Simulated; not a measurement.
Species: a nucleus of charge 115.25 with 115 electrons. Configuration: [Rn] 5f14 6d10 7s2 7p3.

All-electron calculation, scalar-relativistic Kohn-Sham, SCAN, spin-unpolarised, spherical densities, finite nucleus; meta-GGA in the generalised Kohn-Sham scheme; Fermi nuclear charge, rms radius 6.1 fm (estimated from 0.836 A^(1/3) + 0.57 fm). Program: a radial shooting solver on a logarithmic mesh with Libxc functionals.

Energy parts (eV):
| part | energy |
|---|---|
| total | -1380618.23 |
| kinetic | 1877966.39 |
| electron-nucleus | -3724253.30 |
| Hartree | 485319.21 |
| exchange-correlation | -19650.53 |

Orbitals (lengths in bohr, moments of r in powers of bohr; r(90%) holds 90 % of the orbital's charge):
| orbital | occ. | eigenvalue (eV) | <r> | <1/r> | r(90%) | <r^4> |
|---|---|---|---|---|---|---|
| 1s | 2 | -208326.7 | 0.009256 | 202.5 | 0.0178 | 5.142e-08 |
| 2s | 2 | -43101.07 | 0.03891 | 47.81 | 0.0618 | 6.112e-06 |
| 2p | 6 | -31652.54 | 0.04000 | 32.67 | 0.0660 | 7.962e-06 |
| 3s | 2 | -11662.08 | 0.1020 | 16.86 | 0.151 | 0.0002194 |
| 3p | 6 | -8615.665 | 0.1128 | 12.81 | 0.169 | 0.0003443 |
| 3d | 10 | -6875.635 | 0.1045 | 11.44 | 0.162 | 0.0002821 |
| 4s | 2 | -3398.033 | 0.2177 | 7.332 | 0.311 | 0.004078 |
| 4p | 6 | -2413.067 | 0.2468 | 5.850 | 0.355 | 0.006902 |
| 4d | 10 | -1749.221 | 0.2553 | 5.209 | 0.375 | 0.008454 |
| 4f | 14 | -1149.565 | 0.2418 | 4.832 | 0.367 | 0.007557 |
| 5s | 2 | -914.1401 | 0.4282 | 3.472 | 0.601 | 0.05794 |
| 5p | 6 | -585.4249 | 0.4980 | 2.807 | 0.703 | 0.1080 |
| 5d | 10 | -340.1158 | 0.5588 | 2.408 | 0.802 | 0.1810 |
| 5f | 14 | -117.8243 | 0.6512 | 1.987 | 0.973 | 0.3897 |
| 6s | 2 | -181.0593 | 0.8600 | 1.607 | 1.21 | 0.9405 |
| 6p | 6 | -90.1086 | 1.073 | 1.228 | 1.52 | 2.356 |
| 6d | 10 | -24.9954 | 1.452 | 0.8904 | 2.14 | 9.367 |
| 7s | 2 | -21.0433 | 2.049 | 0.6294 | 2.96 | 33.68 |
| 7p | 3 | -6.2880 | 3.101 | 0.4027 | 4.60 | 194.2 |

The highest occupied level is 7p at -6.288 eV. Summed over all electrons, <r^2> = 90.69 bohr^2, which gives a Langevin (diamagnetic) susceptibility term of -71.8 x 10^-6 cm^3/mol. The electron density at the nucleus is 5.514e+07 e/bohr^3 (large components only).

Run time: the calculation behind this took 0.2 s on one thread (processor not recorded).
